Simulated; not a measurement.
The gradient vanishes at this geometry of SiH2F.

```xyz
4

Si    -0.0880     0.0000     0.0000
H     -0.7149     0.0000     1.3173
H     -0.7149     0.0000    -1.3173
F      1.5177     0.0000     0.0000
```
Charge 0, spin multiplicity 2.

Question: Is this stationary point a minimum or a saddle point for B3LYP (VWN5)-D3(BJ)/def2-TZVP, unrestricted? Give the evidence from the Hessian.

Answer: First-order saddle, 1018i cm⁻¹. Modes (cm⁻¹): 1018i, 649, 862, 925, 2322, 2377. The lowest imaginary mode moves mainly H2, H3. Stepping along it and relaxing lowers the energy by 0.60 eV: the bonds are kept, in a shape that is pyramidal, angles summing to 327° (that point against this one: sorted bond angles differing by up to 18°), and the point group is then Cs (minimum). The finite-difference Hessian keeps the D3 coordination weights fixed. At the final point <S²> = 0.75.
